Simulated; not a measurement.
Rf V, configuration [Rn] 5f14.

Calculated with a radial shooting solver on a logarithmic mesh with Libxc functionals: Dirac Kohn-Sham, PBEsol, spin-unpolarised, spherical densities, finite nucleus; Fermi nuclear charge, rms radius 5.95 fm (estimated from 0.836 A^(1/3) + 0.57 fm).

Energy parts (hartree):
total: -38701.3238
kinetic: 51331.6134
electron-nucleus: -103443.4328
Hartree: 14006.1689
exchange-correlation: -595.6733

Orbitals (lengths in bohr, moments of r in powers of bohr):
orbital  occ.  eigenvalue (hartree)       <r^4>
1s1/2       2             -5773.759   9.903e-08
2s1/2       2             -1133.895  0.00001251
2p1/2       2             -1100.581   6.797e-06
2p3/2       4             -836.4299  0.00001646
3s1/2       2             -298.0445   0.0004455
3p1/2       2             -282.2187   0.0003666
3p3/2       4             -219.4471   0.0006950
3d3/2       4             -194.5813   0.0004256
3d5/2       6             -182.9163   0.0005052
4s1/2       2             -82.21002    0.008550
4p1/2       2             -74.69837    0.008399
4p3/2       4             -57.35808     0.01470
4d3/2       4             -45.55162     0.01439
4d5/2       6             -42.55078     0.01661
4f5/2       6             -26.99146     0.01470
4f7/2       8             -26.13871     0.01572
5s1/2       2             -20.54226      0.1337
5p1/2       2             -17.34572      0.1512
5p3/2       4             -12.68909      0.2689
5d3/2       4              -8.02025      0.3955
5d5/2       6              -7.34050      0.4660
6s1/2       2              -4.23826       2.994
6p1/2       2              -3.23474       4.440
6p3/2       4              -2.45513       9.022
5f5/2       6              -2.11230       1.927
5f7/2       8              -2.00146       2.193

The highest occupied level is 5f7/2 at -54.462 eV. The electron density at the nucleus is 1.716e+07 e/bohr^3. For comparison, the ionisation energy in NIST's Atomic Spectra Database is 64 eV (theoretical). In exact Kohn-Sham theory the highest level is minus the ionisation energy, but local and semilocal functionals leave it too shallow, through self-interaction and a potential that decays too fast; potentials with the right tail come closer. Summed over all electrons, <r^2> = 42.75 bohr^2, which gives a Langevin (diamagnetic) susceptibility term of -33.9 x 10^-6 cm^3/mol. The density falls to 0.001 e/bohr^3 at r = 3.06 bohr.

The calculation behind this took 0.16 s of wall time on one thread (processor not recorded).
